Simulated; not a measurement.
Family: bare boron clusters. Isolated molecules, 0 K electronic values unless said otherwise. Each species was relaxed from one start; no search for lower structures was made at this level. Multiplicities of some members were assumed. Strings in code marks are SMILES.

All values below come from B3LYP-D3(BJ)/def2-SVPD // PBE0-D3(BJ)/def2-SVP. All candidates: neutral, multiplicity 1. B3LYP has the VWN-RPA correlation part, as in Gaussian.

* **HOMO–LUMO gap**: 1.93 eV
* **dipole moment**: 2.20 D
* **vertical ionisation energy (Delta-SCF)**: 7.02 eV

Problem. Identify which member has these values.
A. B24 double ring
B. B36 (hexagon with a central hole)
C. B20 double ring
D. B12 (quasi-planar)

Solution. B, B36 (hexagon with a central hole). The others give B24 double ring: 1.93 eV, 0.00 D, 7.23 eV; B12 (quasi-planar): 3.56 eV, 1.94 D, 8.78 eV; B20 double ring: 2.40 eV, 0.00 D, 7.36 eV
